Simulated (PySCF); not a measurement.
Mapped SMILES: `[CH3:1][c:2]1[cH:3][cH:4][s+:5][cH:6][cH:7]1` (H(Xn): hydrogen on atom n).

Geometry: GFN2-xTB; GIAO absolute shieldings from PySCF, gas phase, non-relativistic, averaged over equivalent atoms.

At PBE0/pcSseg-1 (161 basis functions, 17 s wall time on 1 thread of an Arm Neoverse V1, shared host):
```
      atoms  σ (ppm)
         C2      6.9
      C4/C6     21.7
      C3/C7     42.3
         C1    156.3
         S5    172.3
H(C4)/H(C6)    22.03
H(C3)/H(C7)    22.65
      H(C1)    28.24
```

Question: What do these become at PBE0/aug-pcSseg-1?

Answer: 
| atoms | σ at PBE0/aug-pcSseg-1 | change |
| --- | --- | --- |
| C2 | 5.2 | -1.7 |
| C4/C6 | 21.0 | -0.7 |
| C3/C7 | 41.6 | -0.7 |
| C1 | 156.3 | +0.0 |
| S5 | 171.2 | -1.1 |
| H(C4)/H(C6) | 22.00 | -0.03 |
| H(C3)/H(C7) | 22.59 | -0.06 |
| H(C1) | 28.28 | +0.04 |

The largest change is at C2 (substituted aromatic carbon). Cost: 252 basis functions, 35 s wall time on 1 thread of an Arm Neoverse V1, shared host. The order of the carbon signals is the same at both levels.
